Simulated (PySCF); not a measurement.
C2H8OSi2, SMILES C=CO[SiH2][SiH3].

Coordinates come from a PBE0-D3(BJ)/def2-SVP optimisation. One conformer was computed; it need not be the lowest.

Two levels are set side by side: TDDFT-PBE/def2-SVPD (PySCF) and TDDFT-LC-ωPBE/def2-SVPD (PySCF). Vertical, same geometry. The lowest singlet is HOMO→LUMO 98 % with PBE and HOMO→LUMO 72 % with the other functional; states are paired by order. Differences are taken from unrounded values.

```
quantity                              TDDFT-LC-ωPBE
------------------------------------  -------------
lowest singlet excitation (eV)                 6.44
lowest triplet excitation (TDA) (eV)           4.16
```

What does TDDFT-PBE give, and how far is it from TDDFT-LC-ωPBE? (Estimate from the structure and the level; the computed values follow.)


```
quantity                              TDDFT-PBE  TDDFT-PBE minus TDDFT-LC-ωPBE
------------------------------------  ---------  -----------------------------
lowest singlet excitation (eV)             4.67                          -1.77
lowest triplet excitation (TDA) (eV)       4.29                           0.13
```

Functionals without exact exchange tend to place singlet excitations lower, as here. Differences between two approximate levels are no errors against the true value.

Rough cost on one machine, each run with all the roots and properties that it gave: TDDFT-LC-ωPBE against TDDFT-PBE about 6 times.
